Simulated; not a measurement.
Hs, 108 electrons, occupied as [Rn] 5f14 6d6 7s2.

Calculated with a radial shooting solver on a logarithmic mesh with Libxc functionals: scalar-relativistic Kohn-Sham, LB94 model potential, spin-polarised, spherical densities, finite nucleus; open shells are filled with parallel spins first (spin-orbit coupling, left out, can overturn this in heavy ions); Fermi nuclear charge, rms radius 5.97 fm (estimated from 0.836 A^(1/3) + 0.57 fm).

Energy parts (eV):
part                   energy
kinetic            1490062.81
electron-nucleus  -3048238.79
Hartree             418280.54
(The LB94 potential has no energy functional, so no total or exchange-correlation energy is given.)

Orbitals (lengths in bohr, moments of r in powers of bohr; <r^-3> diverges for s and p1/2; r(max) is where P^2 peaks):
orbital	occ.	eigenvalue (eV)	r(max)	<r^-3>	<r^4>
1s down	1	-174650.5	0.005795	-	7.793e-08
1s up	1	-174650.5	0.005795	-	7.793e-08
2s up	1	-34951.48	0.03678	-	9.723e-06
2s down	1	-34951.45	0.03678	-	9.723e-06
2p up	3	-26930.43	0.03344	98010	0.00001100
2p down	3	-26930.40	0.03344	98010	0.00001100
3s up	1	-9275.418	0.1059	-	0.0003443
3s down	1	-9275.364	0.1059	-	0.0003443
3p up	3	-7124.466	0.1132	25370	0.0004837
3p down	3	-7124.421	0.1132	25370	0.0004837
3d up	5	-5712.738	0.09353	2349	0.0003862
3d down	5	-5712.661	0.09353	2349	0.0003862
4s up	1	-2594.499	0.2347	-	0.006515
4s down	1	-2594.405	0.2347	-	0.006516
4p up	3	-1899.437	0.2598	7201	0.01013
4p down	3	-1899.367	0.2599	7201	0.01013
4d up	5	-1362.278	0.2625	626.8	0.01230
4d down	5	-1362.213	0.2625	626.8	0.01230
4f up	7	-847.8969	0.2219	147.2	0.01148
4f down	7	-847.8391	0.2219	147.2	0.01148
5s up	1	-646.3635	0.4690	-	0.09703
5s down	1	-646.2130	0.4690	-	0.09704
5p up	3	-416.1355	0.5341	2005	0.1744
5p down	3	-415.9592	0.5340	2004	0.1746
5d up	5	-224.8335	0.5904	150.3	0.3112
5d down	5	-224.7407	0.5905	150.1	0.3122
6s down	1	-112.2847	0.9481	-	1.882
6s up	1	-111.8230	0.9475	-	1.894
6p down	3	-53.3787	1.154	369.5	4.958
6p up	3	-53.1233	1.156	364.6	5.124
5f down	7	-49.6747	0.6706	23.50	0.9884
5f up	7	-49.5663	0.6699	23.58	0.9920
7s up	1	-12.8222	2.308	-	103.7
7s down	1	-11.5781	2.292	-	111.0
6d up	5	-10.4496	1.585	12.81	44.12
6d down	1	-9.7659	1.557	13.78	41.45

The highest occupied level is 6d down at -9.766 eV. The electron density at the nucleus is 2.828e+07 e/bohr^3 (large components only).

The run behind this took 5.4 s (wall time) on one thread (processor not recorded).
